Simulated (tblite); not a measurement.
Species: C₅H₇N₂Si (doublet state).
Cartesian coordinates in Å at the GFN2-xTB level; atoms count from 1:
```xyz
15
C5H7N2Si angstrom
Si     2.517    0.498    0.072
C      1.306   -0.891    0.587
C     -0.040   -0.414    0.194
C     -0.841    0.365    1.032
N     -2.013    0.846    0.659
C     -2.411    0.561   -0.569
N     -1.748   -0.164   -1.454
C     -0.578   -0.642   -1.075
H      2.560    0.686   -1.372
H      2.283    1.729    0.814
H      1.547   -1.823    0.076
H      1.355   -1.065    1.661
H     -0.528    0.604    2.042
H     -3.369    0.956   -0.879
H     -0.045   -1.236   -1.809
```

All values are computed: GFN2-xTB (tblite) harmonic vibrations without scaling, gas phase. Errors from tens to a few hundred cm⁻¹ against measured bands are possible. Modes of hydrogen on silicon can be 10 to 20 % off. One conformer, not necessarily the lowest. Open shells enter through the occupations alone, without spin polarisation, and single modes of such species can be off by tens of per cent.

Harmonic wavenumbers (cm⁻¹): 58.3, 89.3, 133.9, 196.3, 315.1, 369.8, 436.0, 475.8, 507.6, 565.7, 611.9, 706.7, 723.1, 749.3, 793.8, 821.0, 850.8, 906.4, 919.8, 1025.0, 1085.4, 1140.6, 1183.4, 1185.5, 1244.2, 1252.1, 1266.3, 1404.9, 1405.3, 1457.8, 1536.6, 1554.2, 2313.2, 2325.3, 2989.4, 2995.4, 3029.4, 3033.5, 3067.4.

A = 4007, B = 1113, C = 1012 MHz; mass 123.038 u (most abundant isotopes); point group Cs, symmetry number 1; spin multiplicity 2.

Question: Zero-point energy?

Answer: ½Σν̃ = 23363 cm⁻¹ = 66.80 kcal/mol.

Question: Entropy at 400 K, 1 bar (ideal gas, RRHO, classical rotation)?

Answer: Translation 41.82, rotation 29.53, vibration 29.31, spin (R ln 2) 1.38: S = 102.0 cal/(mol K).

Question: And Cp and H(400 K) − H(0)?

Answer: Cp = 40.81 cal/(mol K), of which vibrations give 32.86 (their classical limit is 39 R = 77.5); H(400 K) − H(0) = 9.52 kcal/mol without the zero-point energy, 6.34 from vibrations.

Question: Blend soft modes into free rotors: weight 1/[1 + (100 cm⁻¹/ν̃)⁴] for the oscillator and the rest for a rotor with moment μB/(μ + B), μ = h/(8π²ν), B = 10⁻⁴⁴ kg m². What vibrational entropy results?

Answer: 27.29 cal/(mol K) in place of 29.31, which changes −T·S at 400 K by +0.81 kcal/mol.

Question: What must be added to the electronic energy to get the Gibbs energy at 400 K and 1 bar?

Answer: ZPE + [H(400 K) − H(0)] − T·S = 66.80 + 9.52 − 40.82 = 35.50 kcal/mol.

Hindered rotation and anharmonicity are outside this model. Other conformers, if any are populated, would add a mixing term that is left out.

Hardware: one thread, Arm Neoverse N1 (aarch64), shared host. Cost: 0.75 s. The figure is for the frequency step alone.
